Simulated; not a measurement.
Someone proposes this structure and relaxes it. [C3H9O3Si]+, multiplicity 3.

```xyz
16

C     -0.6976     2.7047    -0.1810
O      0.1301     1.5626    -0.0534
Si    -0.0102     0.0144     0.0297
O      1.2613    -0.8432     0.2357
C      2.6888    -0.6799     0.4571
O     -1.3779    -0.7132    -0.2401
C     -1.9630    -2.0238    -0.2777
H     -1.2436     2.6612    -1.1224
H     -1.4659     2.7925     0.6441
H     -0.0489     3.5373    -0.1636
H      2.8646     0.1007     1.2005
H      3.0342    -1.6773     0.8281
H      3.1654    -0.4953    -0.4748
H     -3.0287    -1.8778    -0.2152
H     -1.6607    -2.4841    -1.2190
H     -1.6478    -2.5789     0.5520
```
Charge +1, spin multiplicity 3.

**Question.** Describe the outcome of relaxing it with PBE/def2-SVP, unrestricted.

**Answer.** After 31 energy evaluations the energy has fallen by 73.9 kcal/mol and the intended bonds are there. The end point (Cs): minimum.

Final geometry:
Distances (Å): C1–O2 1.414, C1–H8 1.114, C1–H9 1.108, C1–H10 1.114, O2–Si3 1.685, Si3–O4 1.685, Si3–O6 1.683, O4–C5 1.414, C5–H11 1.108, C5–H12 1.114, C5–H13 1.114, O6–C7 1.415, C7–H14 1.115, C7–H15 1.107, C7–H16 1.115; angles (°): O2–C1–H8 108.3, O2–C1–H9 113.1, O2–C1–H10 108.1, H8–C1–H9 110.2, H8–C1–H10 106.3, H9–C1–H10 110.6, C1–O2–Si3 134.9, O2–Si3–O4 104.7, O2–Si3–O6 103.7, O4–Si3–O6 103.7, Si3–O4–C5 135.0, O4–C5–H11 113.1, O4–C5–H12 108.3, O4–C5–H13 108.1, H11–C5–H12 110.2, H11–C5–H13 110.6, H12–C5–H13 106.3, Si3–O6–C7 132.5, O6–C7–H14 107.9, O6–C7–H15 113.3, O6–C7–H16 107.9, H14–C7–H15 111.0, H14–C7–H16 105.5, H15–C7–H16 110.9.

At this level the state lies 60.7 kcal/mol above the end found at multiplicity 1. At the end point <S²> = 2.00. Bonds are judged by distance (1.2 times the sum of covalent radii, 1.32 for bridging hydrogen, 1.5 where pieces are held stiffly; atoms across a flat four-ring of two O, N, S or halogen bridges, and doubly bridged s-block atoms, are not joined).

The first relaxation and Hessian took very roughly 13 core-minutes.
